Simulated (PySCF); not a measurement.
PySCF was given this input:
```python
from pyscf import gto, scf, cc

mol = gto.M(
    atom='''
C    -0.00315599    0.15499744    0.00211695
O     0.17039265    1.34242476    0.01690963
O    -1.22753391   -0.39207402    0.00355055
H    -1.90744240    0.29943580    0.01779441
C     1.07040744   -0.89412184   -0.01979608
H     2.04770176   -0.42261924   -0.02046975
H     0.96302272   -1.53432562    0.85236222
H     0.95033928   -1.51055050   -0.90729357
''',
    basis='sto-3g',
    verbose=3,
)

mf = scf.RHF(mol)
mf.kernel()

mycc = cc.CCSD(mf)
mycc.kernel()
et = mycc.ccsd_t()
print('E(CCSD(T)) = %.10f' % (mycc.e_tot + et))
```

Task: Estimate the coupled-cluster correlation energy (without the perturbative part) that CCSD(T)/STO-3G (PySCF) returns for this input.

Result: -0.2400 Eh

Task: What is the computed SCF-reference Mulliken (on the basis functions themselves) charges in atom order (CCSD(T)/STO-3G)?

Result: C1 0.34, O2 -0.28, O3 -0.32, H4 0.22, C5 -0.21, H6 0.08, H7 0.08, H8 0.08
